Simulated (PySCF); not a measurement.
All of these have the formula C5H6F3NO. Method: PySCF, TDDFT PBE0/def2-SVPD, vertical, gas phase, core orbitals frozen in the response. Geometries: GFN2-xTB; one conformer of each isolated species. Triplets are in the Tamm–Dancoff approximation.

A. `C1N=C[C@@H](C1)OC(F)(F)F`
B. `[H]/N=C(\C)CC(=O)C(F)(F)F`
C. `[H]/N=C1\CC[C@@H]1OC(F)(F)F`
D. `CNC(=O)/C=C\C(F)(F)F`

Lowest singlet levels (six at most, fewer where fewer were computed) with oscillator strengths:

1. 5.24 eV (f 0.003); 7.28 eV (f 0.112); 7.32 eV (f 0.014); 7.79 eV (f 0.064); 8.05 eV (f 0.006); 8.20 eV (f 0.003); T1 4.31 eV
2. 4.72 eV (f 0.002); 6.91 eV (f 0.002); 7.05 eV (f 0.042); 7.48 eV (f 0.002); 7.50 eV (f 0.067); 7.85 eV (f 0.015); T1 3.97 eV
3. 4.12 eV (f 0.005); 4.61 eV (f 0.013); 5.80 eV (f 0.004); 6.35 eV (f 0.024); 7.05 eV (f 0.042); 7.19 eV (f 0.050); T1 3.48 eV
4. 4.77 eV (f 0.021); 5.15 eV (f 0.023); 6.52 eV (f 0.001); 7.00 eV (f 0.086); 7.05 eV (f 0.247); 7.32 eV (f 0.007); T1 4.00 eV

Question: Match each spectrum to its molecule.

Answer: 1 = A, 2 = C, 3 = B, 4 = D.
- A: S1 at 5.24 eV, HOMO→LUMO (99%); Löwdin shares by element: HOMO nitrogen 59%, carbon 26% or more; LUMO carbon 40% or more, nitrogen 37%, hydrogen 6% or more (atoms not listed hold the other 17%); HOMO -7.99 and LUMO -0.75 eV.
- B: S1 at 4.12 eV, HOMO-1→LUMO (68%), HOMO→LUMO (25%); Löwdin shares by element: HOMO nitrogen 57%, carbon 18% or more, hydrogen 8% or more (atoms not listed hold the other 17%); LUMO carbon 47% or more, oxygen 31% (atoms not listed hold the other 22%); HOMO -7.89 and LUMO -2.09 eV.
- C: S1 at 4.72 eV, HOMO→LUMO (98%); Löwdin shares by element: HOMO nitrogen 49%, carbon 32% or more (atoms not listed hold the other 19%); LUMO carbon 46% or more, nitrogen 30% (atoms not listed hold the other 25%); HOMO -7.64 and LUMO -1.03 eV.
- D: S1 at 4.77 eV, HOMO-1→LUMO (92%); Löwdin shares by element: HOMO nitrogen 44%, oxygen 28%, carbon 17% or more; LUMO carbon 67% or more, oxygen 7% (atoms not listed hold the other 26%); HOMO -7.78 and LUMO -1.59 eV.
C and D have S1 within 0.06 eV of each other; their strongest listed levels stand at 7.50 eV (f 0.067) and 7.05 eV (f 0.247).

Cost: 4 timed runs behind this (TDDFT PBE0/def2-SVPD; inputs of 16 atoms) needed 67 s to 2.1 min of wall time each, on one thread of various Arm Neoverse and Intel Xeon processors. The hosts were shared, so the times are rough.
